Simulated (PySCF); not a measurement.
GeH7NSi, SMILES [GeH3][NH][SiH3]. Atoms are numbered in the order given.

```xyz
10

Si     2.0616     0.2725     0.2463
N      0.6170    -0.3211    -0.5183
Ge    -1.1417    -0.0676    -0.0086
H      3.1603    -0.7328     0.1237
H      2.5810     1.5567    -0.3244
H      1.7445     0.5067     1.6841
H      0.7258    -0.7133    -1.4512
H     -1.9403    -1.3378    -0.3706
H     -1.7873     1.1471    -0.7186
H     -1.1300     0.1675     1.5123
```

Coordinates come from a B3LYP-D3(BJ)/def2-SVP optimisation. This is a generated structure with no PubChem entry under its InChIKey; it may be hypothetical.

Calculation: PySCF with PBE/def2-TZVPD.

Mulliken values depend strongly on the basis, most of all with diffuse functions as here. Atomic charges (e):

```tsv
atom	meta-Löwdin	Mulliken	IAO
Si1	0.55	0.03	0.70
N2	-0.73	-0.22	-0.88
Ge3	0.43	-0.05	0.56
H4	-0.10	-0.03	-0.13
H5	-0.12	-0.03	-0.15
H6	-0.09	-0.05	-0.12
H7	0.23	0.22	0.27
H8	-0.06	0.04	-0.08
H9	-0.07	0.04	-0.10
H10	-0.05	0.04	-0.07
```
